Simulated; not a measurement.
Reaction (formal exchange of groups at the Si–F bond): `C[Si](C)(F)F` + CH₄ → `C[Si](C)(C)F` + H–F

Gas-phase electronic energies from the program, PBE0-D4/def2-TZVP geometries. CCSD(T)/CBS is the MP2 limit (def2-TZVPP, def2-QZVPP) plus CCSD(T) − MP2 in def2-TZVPP, frozen cores. This one scheme is used for every species. Functionals use def2-TZVPP. B3LYP here is the variant with VWN-RPA as its local correlation; programs differ in this.

Task: Is it downhill or uphill in electronic energy at CCSD(T)/CBS, and by how much? (An estimate is asked.)

Result: The calculation gave: Uphill: ΔE = +1.65 eV.

Task: What do these levels give: BLYP-D4, PBE0-D4, B2PLYP, PBE, revPBE, r2SCAN, B3LYP, CAM-B3LYP, LC-ωPBE, MP2/def2-SVP, MP2/def2-QZVPP, CCSD/CBS(def2)? (An estimate is asked.)

Result: The calculation gave: BLYP-D4 1.70, PBE0-D4 1.60, B2PLYP 1.77, PBE 1.63, revPBE 1.64, r2SCAN 1.75, B3LYP 1.80, CAM-B3LYP 1.81, LC-ωPBE 1.68, MP2/def2-SVP 1.66, MP2/def2-QZVPP 1.65, CCSD/CBS(def2) 1.68 eV.

Task: What do rigid-rotor, harmonic-oscillator terms from PBE0-D4/def2-TZVP frequencies (298.15 K, 1 bar) make of the CCSD(T)/CBS value? (An estimate is asked.)

Result: Computed: ΔZPE = -0.05 eV, ΔH = +1.62 eV, ΔS = 2 J/(mol·K), ΔG = +1.62 eV.

Largest T1 diagnostic among the species: 0.011.

In def2-TZVPP, CCSD(T) changes the Hartree–Fock value by −0.25 eV (the triples alone add −0.03 eV) and MP2 changes it by −0.26 eV. From BLYP to BHLYP (50 % exact exchange), in def2-TZVPP and without D4, ΔE moves by +0.04 eV.

Wall-clock times of runs on species here (2 to 14 atoms): BLYP-D4/def2-TZVPP single point (4 runs), 0.15 to 2.1 s each; CCSD(T)/def2-SVP single point (4 runs), 0.15 to 6.5 s each; PBE0-D4/def2-TZVP relaxation (4 runs), 0.76 to 19 s each; CCSD(T)/def2-TZVPP single point (4 runs), 0.25 s to 4.2 min each. They ran on 2 to 4 threads of AMD EPYC 7B13 or Arm Neoverse V2 (where recorded). Some hosts were shared with other jobs. The program was a development build.
